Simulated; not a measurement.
Calculated with an electronic-structure code (gas phase, PBE0-D4/def2-TZVP geometries, no zero-point term in ΔE). CCSD(T)/CBS adds triple-zeta CCSD(T) − MP2 to the extrapolated MP2 energy (def2 sets, frozen cores). This one scheme is used for every species. Double bonds are as drawn, so ΔE can hold a change between cis and trans. DFT in def2-TZVPP. B3LYP here is the variant with VWN-RPA as its local correlation; programs differ in this. Each species was taken in one conformer, which may not be the lowest.

Reaction (substitution at a C–C bond): `BC/C(C)=C\F` + `BN` → `BN/C(C)=C\F` + `BC`

Task: Is it downhill or uphill in electronic energy at CCSD(T)/CBS, and by how much? (An estimate is asked.)

Result: The calculation gave: Uphill: ΔE = +2.4 kcal/mol.

Task: What do these levels give: PBE-D4, PBE0-D4, B3LYP-D4, ωB97X-V, PBE, r2SCAN, B3LYP, MP2/def2-TZVPP, CCSD(T)/def2-TZVPP, SCS-MP2/def2-QZVPP, HF/CBS(def2), MP2/CBS(def2)? (Best estimate.)

Result: The calculation gave: PBE-D4 2.9, PBE0-D4 2.6, B3LYP-D4 0.2, ωB97X-V 1.7, PBE 2.4, r2SCAN 2.4, B3LYP -0.7, MP2/def2-TZVPP 4.9, CCSD(T)/def2-TZVPP 2.8, SCS-MP2/def2-QZVPP 2.7, HF/CBS(def2) -3.9, MP2/CBS(def2) 4.5 kcal/mol.

Largest T1 diagnostic among the species: 0.013.

In def2-TZVPP, CCSD(T) changes the Hartree–Fock value by +6.6 kcal/mol (the triples alone add +1.1 kcal/mol) and MP2 changes it by +8.7 kcal/mol. The D4 term adds +0.8 kcal/mol with B3LYP and +0.4 kcal/mol with PBE0; it sums over pairs of atoms, weighted by their polarisabilities, and B3LYP, whose exchange is more repulsive, gets the larger term.

Wall times of runs on species here (6 to 14 atoms): PBE0-D4/def2-TZVPP single point (4 runs), 0.65 to 3.5 s each; wB97X-V/def2-TZVPP single point (4 runs), 1.8 to 9.5 s each; PBE0-D4/def2-TZVP relaxation (4 runs), 3.3 to 54 s each; CCSD(T)/def2-TZVPP single point (4 runs), 2.1 s to 17 min each. They ran on 2 to 4 threads of Arm Neoverse V2 (where recorded). Some hosts were shared, so the times are rough. The program was a development build.
